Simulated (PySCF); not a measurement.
## 3-fluoroaniline: calculation and literature

Molfile (atoms numbered from 1):
```
C6H6FN
     RDKit          3D

 14 14  0  0  0  0  0  0  0  0999 V2000
    2.2925   -0.1892   -0.0756 N   0  0  0  0  0  0  0  0  0  0  0  0
    0.9242   -0.0650   -0.0196 C   0  0  0  0  0  0  0  0  0  0  0  0
    0.3113    1.1762   -0.2104 C   0  0  0  0  0  0  0  0  0  0  0  0
   -1.0643    1.2867   -0.2241 C   0  0  0  0  0  0  0  0  0  0  0  0
   -1.8696    0.1734   -0.0464 C   0  0  0  0  0  0  0  0  0  0  0  0
   -1.2505   -1.0477    0.1452 C   0  0  0  0  0  0  0  0  0  0  0  0
   -2.0145   -2.1487    0.3296 F   0  0  0  0  0  0  0  0  0  0  0  0
    0.1208   -1.1912    0.1632 C   0  0  0  0  0  0  0  0  0  0  0  0
    2.8331    0.6491    0.0578 H   0  0  0  0  0  0  0  0  0  0  0  0
    2.6922   -1.0252    0.3172 H   0  0  0  0  0  0  0  0  0  0  0  0
    0.9289    2.0513   -0.3501 H   0  0  0  0  0  0  0  0  0  0  0  0
   -1.5205    2.2537   -0.3716 H   0  0  0  0  0  0  0  0  0  0  0  0
   -2.9448    0.2409   -0.0534 H   0  0  0  0  0  0  0  0  0  0  0  0
    0.5606   -2.1647    0.3159 H   0  0  0  0  0  0  0  0  0  0  0  0
  1  2  1  0
  2  3  2  0
  3  4  1  0
  4  5  2  0
  5  6  1  0
  6  7  1  0
  6  8  2  0
  8  2  1  0
  1  9  1  0
  1 10  1  0
  3 11  1  0
  4 12  1  0
  5 13  1  0
  8 14  1  0
M  END
```

The experiment to reproduce: δ ¹⁹F F7 -113.7 ppm (measured; G. Saielli, R. Bini, A. Bagno, Computational 19F NMR. 2. Organic compounds, RSC Adv. 2014, ESI (exp. from Berger-Braun-Kalinowski 1994 and Everett 1995)).
δ ¹³C C6 164.1 ppm (measured; solution, CDCl3; Viesser, Ducati, Tormena, Autschbach, PCCP 2018 (ESI)).
δ ¹³C C6 163.3 ppm (measured; solution, DMSO-d6; Viesser, Ducati, Tormena, Autschbach, PCCP 2018 (ESI)).

- σ from GIAO-PBE0/pcSseg-1
- geometry: GFN2-xTB
- run in PySCF
- single conformer, one averaged value for each set of equivalent atoms, gas phase, relativity neglected

**Question.** How close does the calculation come?

**Answer.** 
Reference values: measured (G. Saielli, R. Bini, A. Bagno, Computational 19F NMR. 2. Organic compounds, RSC Adv. 2014, ESI (exp. from Berger-Braun-Kalinowski 1994 and Everett 1995)).
```
atoms        quantity  reference  computed  computed, scaled
   F7  δ ¹⁹F vs CFCl3     -113.7    -116.1            -113.1
```

Reference values: measured (solution, CDCl3; Viesser, Ducati, Tormena, Autschbach, PCCP 2018 (ESI)).
| atoms | quantity | reference | computed | computed, scaled |
| --- | --- | --- | --- | --- |
| C6 | δ ¹³C | 164.1 | 174.6 | 167.9 |

Reference values: measured (solution, DMSO-d6; Viesser, Ducati, Tormena, Autschbach, PCCP 2018 (ESI)).
| atoms | quantity | reference | computed | computed, scaled |
| --- | --- | --- | --- | --- |
| C6 | δ ¹³C | 163.3 | 174.6 | 167.9 |

Computed shifts are σ(ref) − σ with the named reference compound (TMS for H and C) calculated as an isolated molecule at the same level. The measured values may be among those fitted. Shieldings were converted by linear fits to measured shifts (mostly CDCl3, TMS scale, for H and C): ¹³C (scatter 2.1 ppm rms, 2.3 ppm with the 13 outliers that the fit left out); ¹⁹F (scatter 6.0 ppm rms, 7.0 ppm with the 5 outliers that the fit left out vs CFCl3, solution or neat liquid, with a term for F on sp3 carbon). A few per cent of atoms miss by over 2 rms, more outside the fitted compound classes.

**Question.** How far are the unscaled ¹³C shifts from the references?

**Answer.** Mean signed difference +10.90 ppm, mean absolute 10.90 ppm over 2 comparisons; the largest is +11.3 ppm at C6 (aromatic carbon bearing fluorine).

Timing: the PBE0/pcSseg-1 NMR shielding run behind this (14 atoms in its input) took 20 s (wall time) on one thread (processor not recorded).
